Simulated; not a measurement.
A nudged elastic band was laid between two geometries of CH$_{6}$ClNO$_{2}$Si (12 atoms, charge 0, multiplicity 1).

Theory: RKS PBE/def2-SVP.

```yaml
movable_images: 9
climbing_image: yes
spring: 5.0 eV/Å²
optimiser: quadratic models (default)
start_path: IDPP
force_threshold: 0.05 eV/Å
iteration_limit: 53
end_points: relaxed
```

Image 0:

```xyz
12
Properties=species:S:1:pos:R:3
N -1.098 -0.317 -1.098
C -0.140 -0.478 -0.049
O 0.839 -1.457 -0.384
O -0.777 -0.946 1.127
Si 0.812 1.172 0.310
Cl -0.462 2.521 1.286
H -0.656 0.043 -1.954
H -1.503 -1.240 -1.319
H 1.235 -1.761 0.457
H -1.444 -0.270 1.365
H 1.946 0.862 1.241
H 1.326 1.815 -0.949
```

Image 10:

```xyz
12
Properties=species:S:1:pos:R:3
N -0.316 -0.630 -1.445
C -0.275 -0.422 -0.024
O 0.296 -1.523 0.641
O -1.602 -0.280 0.464
Si 0.746 1.194 0.336
Cl 1.163 1.163 2.391
H 0.628 -0.813 -1.810
H -0.879 -1.476 -1.631
H 0.346 -1.294 1.593
H -2.042 0.373 -0.116
H 2.056 1.218 -0.401
H -0.044 2.436 0.036
```

(1) What changes between the two ends?

(2) What energy profile does the band end with?

(3) What is the geometry of the highest image?

(4) What are the harmonic wavenumbers there?

Results:

(1) No bond is made or broken. The dihedral O4–C2–Si5–H12 goes from -171 to -43°.

(2) The run converged. The highest image is number 5 of 0 to 10, 0.197 eV above the first end and 0.184 eV above the last; the last end lies 0.013 eV above the first. A vibrational analysis at the climbing image gives one clearly imaginary mode, 81i cm⁻¹: a first-order saddle point.

| image | path coordinate (Å) | energy (eV) | dihedral O4–C2–Si5–H12 (°) |
| --- | --- | --- | --- |
| 0 | 0.00 | 0.000 | -171 |
| 1 | 0.52 | 0.017 | -157 |
| 2 | 1.03 | 0.066 | -144 |
| 3 | 1.55 | 0.128 | -131 |
| 4 | 2.07 | 0.178 | -118 |
| 5 | 2.58 | 0.197 | -106 |
| 6 | 3.08 | 0.181 | -94 |
| 7 | 3.58 | 0.137 | -82 |
| 8 | 4.08 | 0.081 | -69 |
| 9 | 4.58 | 0.032 | -56 |
| 10 | 5.08 | 0.013 | -43 |

(3) 
```xyz
12
Properties=species:S:1:pos:R:3
N -0.599 -0.503 -1.394
C -0.213 -0.465 -0.013
O 0.580 -1.591 0.320
O -1.360 -0.551 0.805
Si 0.812 1.193 0.308
Cl 0.095 2.070 2.061
H 0.208 -0.378 -2.019
H -0.990 -1.440 -1.587
H 0.579 -1.669 1.294
H -1.945 0.193 0.564
H 2.273 0.900 0.502
H 0.637 2.187 -0.808
```

(4) 81i, 114, 180, 228, 236, 286, 329, 389, 466, 496, 542, 563, 647, 667, 804, 822, 906, 939, 1011, 1062, 1238, 1259, 1304, 1565, 2154, 2176, 3370, 3475, 3672, 3696 cm⁻¹.

The run took 2.6 min on 2 threads of Arm Neoverse V1, with other jobs on the host, peak memory 0.17 GiB.
